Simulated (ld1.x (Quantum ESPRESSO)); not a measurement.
Pseudopotential generation for calcium: ultrasoft, PBEsol, scalar-relativistic.

Ca (Z = 20), ultrasoft, made with ld1.x (Quantum ESPRESSO) 7.5 (PBEsol, scalar-relativistic). Core [Ne], reference 3s2 3p6 3d0 4s2 4p0. Waves: 3s (bound): rcut 1.55, rcutus 1.90 bohr; 4s (bound): rcut 1.55, rcutus 1.90 bohr; 3p (bound): rcut 1.85, rcutus 2.50 bohr; 4p (bound, empty): rcut 1.85, rcutus 2.50 bohr; 3d (bound, empty): rcut 2.65, rcutus 2.95 bohr; 3d channel at 0.9 Ry: rcut 2.65, rcutus 2.95 bohr. Local part: all-electron potential smoothed inside 1.55 bohr (lloc = -2). Core correction: Bessel-smoothed model core inside 2.00 bohr. Augmentation charge: built from norm-conserving waves at rcut, not smoothed further.

Calculated quality:

| Item | Value |
| --- | --- |
| Configuration tests | test run stopped at test 2 of 7 (negative rho) |
| Lowest eigenvalue of the overlap operator | -0.08 (p channel); it is negative, so in a basis up to 400 Ry S is not positive definite and the file is unfit for use |

A Bessel basis up to 400 Ry misses an occupied level by 0.61 Ry, so cutoffs and ghosts were not judged. Its overlap operator is not positive definite in a basis up to 400 Ry (lowest eigenvalue p -0.08), so the file is unfit for use: the generalised eigenproblem breaks down once the basis is large enough, and its test numbers describe a broken file. The potential misses its own reference levels by up to 1.5 eV, so it is not fit for use.

Generation and tests took about 1.2 s on one core of a shared server CPU.
